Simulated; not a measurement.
def2 core potentials replace the inner electrons of Sn.

Cartesian coordinates (Å):
```xyz
54

Sn     1.7177     0.0024     0.1938
O      0.4075     1.7057     0.0316
Sn    -1.6650     1.9547     0.4379
O     -2.4931    -0.0018     0.2557
Sn    -1.6612    -1.9569     0.4372
O      0.4109    -1.7037     0.0310
O      1.2289     0.0018    -1.8904
Sn     0.3913     1.9472    -2.0945
O     -1.6847     1.6887    -1.6796
Sn    -2.9679    -0.0019    -1.8360
O     -1.6817    -1.6903    -1.6801
Sn     0.3948    -1.9451    -2.0949
O      3.3814     1.4135    -0.3467
O      2.4599     2.7103    -1.9861
C      3.3954     2.3215    -1.2244
H      4.3679     2.8644    -1.3499
O      0.0256     4.1075    -1.7640
O     -1.3249     4.1162     0.0805
C     -0.6537     4.6554    -0.8476
H     -0.6618     5.7758    -0.8588
O     -3.7494     2.6915     0.2815
O     -4.6210     1.3996    -1.3904
C     -4.6545     2.3184    -0.5201
H     -5.6223     2.8783    -0.4500
O     -4.6182    -1.4070    -1.3909
O     -3.7442    -2.6974     0.2810
C     -4.6495    -2.3270    -0.5217
H     -5.6155    -2.8904    -0.4533
O     -1.3172    -4.1174     0.0802
O      0.0328    -4.1065    -1.7648
C     -0.6451    -4.6555    -0.8482
H     -0.6516    -5.7759    -0.8589
O      2.4646    -2.7044    -1.9865
O      3.3844    -1.4052    -0.3479
C      3.3999    -2.3132    -1.2255
H      4.3734    -2.8538    -1.3521
H     -1.6613     2.1645     2.1431
H     -1.6571    -2.1660     2.1426
H      0.3419     2.1103    -3.8046
H     -3.3060    -0.0020    -3.5208
H      0.3453    -2.1083    -3.8049
C      2.1363     0.0006     2.3739
C      2.9264     1.2683     2.7025
C      2.9207    -1.2710     2.7008
C      0.7741     0.0032     3.0706
H      3.1159     1.3023     3.7997
H      3.9038     1.2977     2.1838
H      2.3661     2.1856     2.4307
H      3.8989    -1.3029     2.1836
H      2.3571    -2.1854     2.4257
H      3.1084    -1.3085     3.7983
H      0.1737    -0.8964     2.8267
H      0.1772     0.9053     2.8271
H      0.9251     0.0027     4.1740
```
Charge 0, spin multiplicity 1.

Task: Predict the HOMO–LUMO gap, total energy, vertical electron affinity (Delta-SCF), LUMO, HOMO and dipole moment from CAM-B3LYP-D3(BJ)/def2-SVP // PBE-D3(BJ)/def2-SVP.

Result: 
```json
{
  "HOMO–LUMO gap": "7.92 eV",
  "total_energy": "-3031.5104 Ha",
  "vertical electron affinity (Delta-SCF)": "0.39 eV",
  "LUMO": "-0.73 eV",
  "HOMO": "-8.65 eV",
  "dipole_moment": "0.360 e·Å"
}
```
